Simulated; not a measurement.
Job for the program: R-B3LYP-D3(BJ)/def2-TZVP on GaH5O2 (SMILES O.[OH][GaH2]).

Input:
```yaml
crystal:
  periodic: [false, false, false]
  atoms:
    - {symbol: Ga, position_ang: [0.63042460, -0.50012509, -0.30518276]}
    - {symbol: H, position_ang: [1.19758816, -1.61559342, 0.58026707]}
    - {symbol: H, position_ang: [1.54460287, 0.41040430, -1.18404413]}
    - {symbol: O, position_ang: [-1.04150950, -0.65740316, -0.83776226]}
    - {symbol: H, position_ang: [-1.46599172, -1.29360936, -1.43208504]}
    - {symbol: O, position_ang: [-0.07289394, 0.89601571, 1.07624768]}
    - {symbol: H, position_ang: [-1.01662445, 0.91290925, 0.67096530]}
    - {symbol: H, position_ang: [0.16879818, 1.78425107, 1.36242529]}
basis:
  gaussian:
    orbitals: def2-TZVP
hamiltonian:
  xc: b3lyp
  dispersion: d3bj
relax: {f_tol: 0.003, max_steps: 120}
```

Program output:

```
WARN dft: RAYON_NUM_THREADS=1 ignored (pool sized by the plan → 1); use --threads N
Functional definition: B3LYP
integrals: 0.06 GiB planned
925 factors; their error is unknown
mean field: 0.52 GiB planned
mean field evaluation 1: about -56547.6776 eV, gradient 8.1e1 eV
mean field evaluation 2: about -56518.5008 eV, gradient 1.5e2 eV
mean field evaluation 4: about -56557.2757 eV, gradient 1.1e1 eV
mean field evaluation 8: about -56557.4527 eV, gradient 1.2e-1 eV
mean field evaluation 16: about -56557.6044 eV, gradient 6.4e-5 eV
mean field -56557.60438058 eV, -2078.4536248651 hartree, gradient 6.4e-5 eV, S^2 0.000000; 0 other end points of the search recorded, 0 dependent functions left out
the calculation of the forces begins
reference -56557.60462848 eV, -2078.4536339753 hartree; 26, 26 occupied and 114, 114 virtual orbitals, 925 factors
relax step   1: F+E_penalty+E_count = -56557.78953431 eV  Δ(F+E_penalty+E_count) = +0.000e0 eV  max|allowed force component| = 2.487e0 eV/Å  Δτ_max = 0.0000 Å  (27 SCF iters, accepted)
these checks for a lower state are left out or cut short: starts, cluster_reference, orbital_swaps, neighbouring_geometries, increment
integrals: 0.06 GiB planned
925 factors; their error is unknown
mean field: 0.52 GiB planned
mean field -56557.78325711 eV, -2078.4601984565 hartree, gradient 1.2e-5 eV, S^2 0.000000; 0 other end points of the search recorded, 0 dependent functions left out
the calculation of the forces begins
reference -56557.78350596 eV, -2078.4602076014 hartree; 26, 26 occupied and 114, 114 virtual orbitals, 925 factors
relax step   2: F+E_penalty+E_count = -56557.96978882 eV  Δ(F+E_penalty+E_count) = -1.803e-1 eV  max|allowed force component| = 1.281e0 eV/Å  Δτ_max = 0.1931 Å  (31 SCF iters, accepted)
these checks for a lower state are left out or cut short: starts, cluster_reference, orbital_swaps, neighbouring_geometries, increment
integrals: 0.06 GiB planned
925 factors; their error is unknown
mean field: 0.52 GiB planned
mean field -56557.85532709 eV, -2078.4628469792 hartree, gradient 1.5e-5 eV, S^2 0.000000; 0 other end points of the search recorded, 0 dependent functions left out
the calculation of the forces begins
reference -56557.85557506 eV, -2078.4628560920 hartree; 26, 26 occupied and 114, 114 virtual orbitals, 925 factors
relax step   3: F+E_penalty+E_count = -56558.04121320 eV  Δ(F+E_penalty+E_count) = -7.142e-2 eV  max|allowed force component| = 7.066e-1 eV/Å  Δτ_max = 0.0736 Å  (31 SCF iters, accepted)
these checks for a lower state are left out or cut short: starts, cluster_reference, orbital_swaps, neighbouring_geometries, increment
integrals: 0.06 GiB planned
925 factors; their error is unknown
mean field: 0.52 GiB planned
mean field evaluation 32: about -56557.0833 eV, gradient 1.7e1 eV
mean field -56557.88383011 eV, -2078.4638944460 hartree, gradient 1.4e-5 eV, S^2 0.000000; 0 other end points of the search recorded, 0 dependent functions left out
the calculation of the forces begins
reference -56557.88407270 eV, -2078.4639033612 hartree; 26, 26 occupied and 114, 114 virtual orbitals, 925 factors
relax step   4: F+E_penalty+E_count = -56558.07142520 eV  Δ(F+E_penalty+E_count) = -3.021e-2 eV  max|allowed force component| = 4.886e-1 eV/Å  Δτ_max = 0.2000 Å  (37 SCF iters, accepted)
these checks for a lower state are left out or cut short: starts, cluster_reference, orbital_swaps, neighbouring_geometries, increment
integrals: 0.06 GiB planned
925 factors; their error is unknown
mean field: 0.52 GiB planned
mean field -56557.93209586 eV, -2078.4656681796 hartree, gradient 2.0e-5 eV, S^2 0.000000; 0 other end points of the search recorded, 0 dependent functions left out
the calculation of the forces begins
reference -56557.93233905 eV, -2078.4656771166 hartree; 26, 26 occupied and 114, 114 virtual orbitals, 925 factors
relax step   5: F+E_penalty+E_count = -56558.11999271 eV  Δ(F+E_penalty+E_count) = -4.857e-2 eV  max|allowed force component| = 2.343e-1 eV/Å  Δτ_max = 0.0863 Å  (31 SCF iters, accepted)
these checks for a lower state are left out or cut short: starts, cluster_reference, orbital_swaps, neighbouring_geometries, increment
integrals: 0.06 GiB planned
925 factors; their error is unknown
mean field: 0.52 GiB planned
mean field -56557.93739773 eV, -2078.4658630197 hartree, gradient 1.0e-5 eV, S^2 0.000000; 0 other end points of the search recorded, 0 dependent functions left out
the calculation of the forces begins
reference -56557.93764075 eV, -2078.4658719504 hartree; 26, 26 occupied and 114, 114 virtual orbitals, 925 factors
relax step   6: F+E_penalty+E_count = -56558.12588269 eV  Δ(F+E_penalty+E_count) = -5.890e-3 eV  max|allowed force component| = 7.303e-1 eV/Å  Δτ_max = 0.0991 Å  (32 SCF iters, accepted)
these checks for a lower state are left out or cut short: starts, cluster_reference, orbital_swaps, neighbouring_geometries, increment
integrals: 0.06 GiB planned
925 factors; their error is unknown
mean field: 0.52 GiB planned
mean field -56557.95547432 eV, -2078.4665273222 hartree, gradient 1.8e-5 eV, S^2 0.000000; 0 other end points of the search recorded, 0 dependent functions left out
the calculation of the forces begins
reference -56557.95571685 eV, -2078.4665362350 hartree; 26, 26 occupied and 114, 114 virtual orbitals, 925 factors
relax step   7: F+E_penalty+E_count = -56558.14441039 eV  Δ(F+E_penalty+E_count) = -1.853e-2 eV  max|allowed force component| = 7.435e-2 eV/Å  Δτ_max = 0.0599 Å  (31 SCF iters, accepted)
these checks for a lower state are left out or cut short: starts, cluster_reference, orbital_swaps, neighbouring_geometries, increment
integrals: 0.06 GiB planned
925 factors; their error is unknown
mean field: 0.52 GiB planned
mean field evaluation 64: about -56557.9562 eV, gradient 8.4e-5 eV
mean field -56557.95620283 eV, -2078.4665540944 hartree, gradient 1.5e-5 eV, S^2 0.000000; 0 other end points of the search recorded, 0 dependent functions left out
the calculation of the forces begins
reference -56557.95644543 eV, -2078.4665630098 hartree; 26, 26 occupied and 114, 114 virtual orbitals, 925 factors
relax step   8: F+E_penalty+E_count = -56558.14510174 eV  Δ(F+E_penalty+E_count) = -6.913e-4 eV  max|allowed force component| = 1.540e-1 eV/Å  Δτ_max = 0.0287 Å  (31 SCF iters, accepted)
these checks for a lower state are left out or cut short: starts, cluster_reference, orbital_swaps, neighbouring_geometries, increment
integrals: 0.06 GiB planned
925 factors; their error is unknown
mean field: 0.52 GiB planned
mean field -56557.95212611 eV, -2078.4664042778 hartree, gradient 1.9e-5 eV, S^2 0.000000; 0 other end points of the search recorded, 0 dependent functions left out
the calculation of the forces begins
reference -56557.95236835 eV, -2078.4664131798 hartree; 26, 26 occupied and 114, 114 virtual orbitals, 925 factors
relax step   9: F+E_penalty+E_count = -56558.14082780 eV  Δ(F+E_penalty+E_count) = +4.274e-3 eV  max|allowed force component| = 5.185e-1 eV/Å  Δτ_max = 0.0493 Å  (30 SCF iters, rejected (line search))
these checks for a lower state are left out or cut short: starts, cluster_reference, orbital_swaps, neighbouring_geometries, increment
integrals: 0.06 GiB planned
925 factors; their error is unknown
mean field: 0.52 GiB planned
mean field -56557.95627634 eV, -2078.4665567958 hartree, gradient 1.5e-5 eV, S^2 0.000000; 0 other end points of the search recorded, 0 dependent functions left out
the calculation of the forces begins
reference -56557.95651843 eV, -2078.4665656926 hartree; 26, 26 occupied and 114, 114 virtual orbitals, 925 factors
relax step  10: F+E_penalty+E_count = -56558.14513918 eV  Δ(F+E_penalty+E_count) = -3.744e-5 eV  max|allowed force component| = 7.863e-2 eV/Å  Δτ_max = 0.0246 Å  (30 SCF iters, accepted)
these checks for a lower state are left out or cut short: starts, cluster_reference, orbital_swaps, neighbouring_geometries, increment
integrals: 0.06 GiB planned
925 factors; their error is unknown
mean field: 0.52 GiB planned
mean field -56557.95751833 eV, -2078.4666024380 hartree, gradient 1.5e-5 eV, S^2 0.000000; 0 other end points of the search recorded, 0 dependent functions left out
the calculation of the forces begins
reference -56557.95776058 eV, -2078.4666113405 hartree; 26, 26 occupied and 114, 114 virtual orbitals, 925 factors
relax step  11: F+E_penalty+E_count = -56558.14641626 eV  Δ(F+E_penalty+E_count) = -1.277e-3 eV  max|allowed force component| = 1.848e-2 eV/Å  Δτ_max = 0.0153 Å  (30 SCF iters, accepted)
these checks for a lower state are left out or cut short: starts, cluster_reference, orbital_swaps, neighbouring_geometries, increment
integrals: 0.06 GiB planned
925 factors; their error is unknown
mean field: 0.52 GiB planned
mean field -56557.95760136 eV, -2078.4666054894 hartree, gradient 1.5e-5 eV, S^2 0.000000; 0 other end points of the search recorded, 0 dependent functions left out
the calculation of the forces begins
reference -56557.95784362 eV, -2078.4666143924 hartree; 26, 26 occupied and 114, 114 virtual orbitals, 925 factors
relax step  12: F+E_penalty+E_count = -56558.14643224 eV  Δ(F+E_penalty+E_count) = -1.598e-5 eV  max|allowed force component| = 1.467e-2 eV/Å  Δτ_max = 0.0045 Å  (32 SCF iters, accepted)
these checks for a lower state are left out or cut short: starts, cluster_reference, orbital_swaps, neighbouring_geometries, increment
integrals: 0.06 GiB planned
925 factors; their error is unknown
mean field: 0.52 GiB planned
mean field evaluation 96: about -56557.8041 eV, gradient 3.7e-1 eV
mean field -56557.95762117 eV, -2078.4666062173 hartree, gradient 1.5e-5 eV, S^2 0.000000; 0 other end points of the search recorded, 0 dependent functions left out
the calculation of the forces begins
reference -56557.95786342 eV, -2078.4666151199 hartree; 26, 26 occupied and 114, 114 virtual orbitals, 925 factors
relax step  13: F+E_penalty+E_count = -56558.14646175 eV  Δ(F+E_penalty+E_count) = -2.951e-5 eV  max|allowed force component| = 4.477e-3 eV/Å  Δτ_max = 0.0020 Å  (34 SCF iters, accepted)
these checks for a lower state are left out or cut short: starts, cluster_reference, orbital_swaps, neighbouring_geometries, increment
integrals: 0.06 GiB planned
925 factors; their error is unknown
mean field: 0.52 GiB planned
mean field -56557.95766275 eV, -2078.4666077453 hartree, gradient 1.5e-5 eV, S^2 0.000000; 0 other end points of the search recorded, 0 dependent functions left out
the calculation of the forces begins
reference -56557.95790501 eV, -2078.4666166484 hartree; 26, 26 occupied and 114, 114 virtual orbitals, 925 factors
relax step  14: F+E_penalty+E_count = -56558.14645789 eV  Δ(F+E_penalty+E_count) = +3.860e-6 eV  max|allowed force component| = 1.718e-2 eV/Å  Δτ_max = 0.0024 Å  (33 SCF iters, rejected (line search))
these checks for a lower state are left out or cut short: starts, cluster_reference, orbital_swaps, neighbouring_geometries, increment
integrals: 0.06 GiB planned
925 factors; their error is unknown
mean field: 0.52 GiB planned
mean field -56557.95763125 eV, -2078.4666065877 hartree, gradient 1.5e-5 eV, S^2 0.000000; 0 other end points of the search recorded, 0 dependent functions left out
the calculation of the forces begins
reference -56557.95787350 eV, -2078.4666154905 hartree; 26, 26 occupied and 114, 114 virtual orbitals, 925 factors
relax step  15: F+E_penalty+E_count = -56558.14646665 eV  Δ(F+E_penalty+E_count) = -4.901e-6 eV  max|allowed force component| = 1.729e-3 eV/Å  Δτ_max = 0.0012 Å  (33 SCF iters, accepted)
integrals: 0.06 GiB planned
925 factors; their error is unknown
mean field: 0.52 GiB planned
mean field evaluation 128: about -56557.7998 eV, gradient 1.4e0 eV
mean field -56557.95763125 eV, -2078.4666065877 hartree, gradient 1.5e-5 eV, S^2 0.000000; 1 other end points of the search recorded, 0 dependent functions left out
the calculation of the forces begins
reference -56557.95787350 eV, -2078.4666154905 hartree; 26, 26 occupied and 114, 114 virtual orbitals, 925 factors
Total energy: -56558.14670890 eV, -2078.4735550635 hartree
Atom 0 at     0.725894    -0.486534    -0.346011 Å, force    -0.000431    -0.000979    -0.000311 eV/Å
Atom 1 at     1.115934    -1.783486     0.438692 Å, force     0.000129     0.000354     0.000474 eV/Å
Atom 2 at     1.679871     0.542480    -1.040164 Å, force     0.000551     0.000035    -0.000496 eV/Å
Atom 3 at    -1.007049    -0.432905    -1.001734 Å, force    -0.001729    -0.000172    -0.000528 eV/Å
Atom 4 at    -1.474039    -1.272028    -0.967090 Å, force     0.001490     0.000376     0.000267 eV/Å
Atom 5 at    -0.183121     0.845809     1.142556 Å, force     0.000141     0.000518    -0.000587 eV/Å
Atom 6 at    -1.008866     0.755656     0.622462 Å, force    -0.000873    -0.000556    -0.000450 eV/Å
Atom 7 at     0.095769     1.767858     1.082120 Å, force     0.000723     0.000425     0.001630 eV/Å
Dipole moment:    -0.133245     0.257601     0.241484 e Å
```

The calculation finished and met its thresholds.

Cost: roughly 90 core-seconds.
